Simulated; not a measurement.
Reactions of C2H10AlNSi (`C[SiH](N)[CH2][AlH2]`).

Gas-phase electronic energies from the program, PBE0-D4/def2-TZVP geometries. CCSD(T)/CBS is the MP2 limit (def2-TZVPP, def2-QZVPP) plus CCSD(T) − MP2 in def2-TZVPP, frozen cores. This one scheme is used for every species. DFT in def2-TZVPP. For Br outer-core shells are correlated without core-valence functions, which leaves a few kJ/mol of doubt a bond. Scalar relativity is left out up to krypton. Each species was taken in one conformer, which may not be the lowest. Close contacts that the SMILES don't draw, and that count in the energies: Al···S 2.51 Å in `N=CS[CH2][AlH2]`.

```csv
reaction,PBE0-D4 (eV),MP2/CBS(def2) (eV),PBE-D4 (eV),ωB97M-V (eV),CCSD(T)/CBS(def2) (eV)
`C[SiH](N)[CH2][AlH2]` + HBr → `C[SiH](N)Br` + `[CH3][AlH2]`,-1.05,-1.11,-1.03,-1.05,-1.05
`C[SiH](N)[CH2][AlH2]` + `N=CS` → `N=CS[CH2][AlH2]` + `C[SiH2]N`,0.47,0.49,0.41,0.52,0.49
`C[SiH](N)[CH2][AlH2]` + H₂ → `[CH3][AlH2]` + `C[SiH2]N`,-0.02,0.05,0.01,-0.03,-0.01
`C[SiH](N)[CH2][AlH2]` + silanol → `C[SiH](N)O[SiH3]` + `[CH3][AlH2]`,-1.15,-1.21,-1.10,-1.23,-1.22
`C[SiH](N)[CH2][AlH2]` + CH₃OH → `CO[SiH](C)N` + `[CH3][AlH2]`,-0.94,-1.01,-0.91,-1.03,-1.00
```

Largest T1 diagnostic: 0.014, for `N=CS[CH2][AlH2]`.

Wall-clock times of runs on species here: PBE0-D4/def2-TZVP vibrational analysis (8 runs), 0.15 s to 5 min each. They ran on 2 to 4 threads of AMD EPYC 7R13 or Arm Neoverse V2 (where recorded). Some shared hosts; development build.
